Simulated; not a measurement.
Input:

Input:
```yaml
crystal:
  periodic: [false, false, false]
  atoms:
    - {symbol: C, position_ang: [1.08331416, -0.36964599, 0.01428232]}
    - {symbol: C, position_ang: [-0.11449762, 0.29184644, -0.57145929]}
    - {symbol: O, position_ang: [-1.13643185, 0.27846473, 0.23147453]}
    - {symbol: H, position_ang: [1.39523303, -1.17287007, -0.65956252]}
    - {symbol: H, position_ang: [1.90627708, 0.35094910, 0.01626492]}
    - {symbol: H, position_ang: [0.93967941, -0.77368304, 1.03389627]}
    - {symbol: H, position_ang: [-0.96263393, -0.16531657, 1.10066690]}
basis:
  gaussian:
    orbitals: def2-TZVP
hamiltonian:
  xc: {name: wB97X-V}
relax: {f_tol: 0.003, max_steps: 100}
```

Question: Predict the final energy.

Answer: -153.75452 Eh (wB97X-V/def2-TZVP). The basis has 117 functions. The run takes very roughly 40 core-seconds.
